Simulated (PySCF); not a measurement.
# Orbital energies and ionisation energy

Compound: CH4GeNP.
Numbering: `[N:1]#[C:2][GeH2:3][PH2:4]` (hydrogens: H5, H6 on Ge3; H7, H8 on P4)

Geometry (PBE0-D3(BJ)/def2-SVP, Å), atoms numbered from 1 in this order:
```
atom  x, y, z in Å
N1    -2.3784    1.6732   -0.1270
C2    -1.5793    0.8339   -0.0872
Ge3   -0.1926   -0.5025   -0.0161
P4     1.7344    0.5646   -0.7423
H5    -0.1647   -1.0136    1.4308
H6    -0.5997   -1.6131   -0.9922
H7     2.5728   -0.4833   -0.2460
H8     1.8433    1.3313    0.4589
```

Level: CAM-B3LYP/def2-SVPD (PySCF). Frontier orbitals with their largest atomic shares (Löwdin; up to four atoms above 4 %):

```csv
orbital,ε (eV),main atoms
HOMO−3,-11.66,"N1 58 %, C2 24 %, Ge3 9 %, P4 4 %"
HOMO−2,-11.15,"N1 41 %, C2 34 %, Ge3 8 %, P4 6 %"
HOMO−1,-10.77,"P4 24 %, N1 20 %, C2 17 %, Ge3 16 %"
HOMO,-9.48,?
LUMO,0.08,"P4 32 %, Ge3 28 %, C2 11 %, H5 11 %"
LUMO+1,0.32,"Ge3 35 %, P4 17 %, C2 11 %, H7 9 %"
LUMO+2,0.78,"Ge3 28 %, N1 24 %, C2 23 %, P4 8 %"
```

What vertical ionisation energy does ΔSCF give, and how far is −ε(HOMO) from it?

ΔSCF: 10.38 eV (1002 kJ/mol; threshold wavelength 119 nm); ⟨S²⟩ of the doublet left behind is 0.757, against 0.75 for a pure doublet. −ε(HOMO) is 9.48 eV, 0.90 eV below it. For the exact functional −ε(HOMO) would equal the first vertical ionisation energy; CAM-B3LYP (range-separated hybrid) falls short of its own ΔSCF value by 9 %.

On which atoms does the HOMO lie?

P4 (three-coordinate phosphorus) 62 %, Ge3 (germanium bonded to C, P and 2 H) 15 %, H8 (P–H hydrogen) 6 %, H7 (P–H hydrogen) 6 %, so more than half of it is on one atom. The HOMO−1 lies 1.29 eV lower.

What kinetic energy would electrons from this vertical process carry with He II light (40.814 eV)?

40.81 − 10.38 = 30.43 eV.

With α = 73.4 au, estimate the like-pair dispersion coefficient by London's formula C6 = (3/4)α²I.

I = 0.3815 Eh, so C6 ≈ 1540 au, a rough estimate.

Isolated species at its PBE0-D3(BJ)/def2-SVP geometry (one conformer only). The calculation is non-relativistic, for germanium too.

Run time: the TDDFT CAM-B3LYP/def2-SVPD run behind this (8 atoms in its input) took 24 s of wall time on one thread (processor not recorded).
